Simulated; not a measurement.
All-electron atom: U XXXI in [Kr] 4d10 4f14 5s2 (the NIST ground configuration). Method: Dirac Kohn-Sham, exchange-only PBE, spin-unpolarised, spherical densities, finite nucleus; Fermi nuclear charge, rms radius 5.8571 fm; computed with a radial shooting solver on a logarithmic mesh with Libxc functionals.

Radial electron density D(r) = 4 pi r^2 rho(r):

```
   r/bohr * D(r) (the largest magnitude, 177, reaches the edge; | marks zero)
 0.000547 |  *
0.0006217 |   *
0.0007065 |   *
 0.000803 |    *
  0.00092 |     *
 0.001046 |       *
 0.001188 |        *
 0.001351 |         *
 0.001535 |           *
 0.001745 |             *
 0.001999 |                *
 0.002272 |                  *
 0.002582 |                     *
 0.002935 |                        *
 0.003336 |                           *
 0.003791 |                              *
 0.004343 |                                 *
 0.004936 |                                    *
  0.00561 |                                       *
 0.006377 |                                         *
 0.007247 |                                          *
 0.008237 |                                           *
 0.009362 |                                           *
  0.01073 |                                           *
  0.01219 |                                         *
  0.01385 |                                        *
  0.01575 |                                      *
   0.0179 |                                      *
  0.02034 |                                      *
   0.0233 |                                        *
  0.02649 |                                            *
   0.0301 |                                               *
  0.03421 |                                                   *
  0.03889 |                                                      *
   0.0442 |                                                      *
  0.05063 |                                                    *
  0.05755 |                                                *
  0.06541 |                                             *
  0.07434 |                                           *
  0.08449 |                                            *
  0.09603 |                                                *
     0.11 |                                                    *
    0.125 |                                                    *
   0.1421 |                                                *
   0.1615 |                                         *
   0.1836 |                                   *
   0.2086 |                                *
   0.2371 |                                 *
   0.2717 |                                   *
   0.3088 |                                    *
   0.3509 |                                *
   0.3989 |                         *
   0.4533 |                 *
   0.5152 |          *
   0.5903 |     *
   0.6709 |  *
   0.7625 | *
   0.8667 |*
    0.985 *
    1.119 *
    1.283 *
    1.458 *
    1.657 *
```

D(r) has 4 maxima, at r = 0.00878, 0.0421, 0.118, 0.294 bohr, and minima at 0.0182, 0.0749, 0.214 bohr, inside which lie 2.08, 10.94, 30.53 electrons.

Run time: the run behind this took 0.12 s of wall time on one thread (processor not recorded).
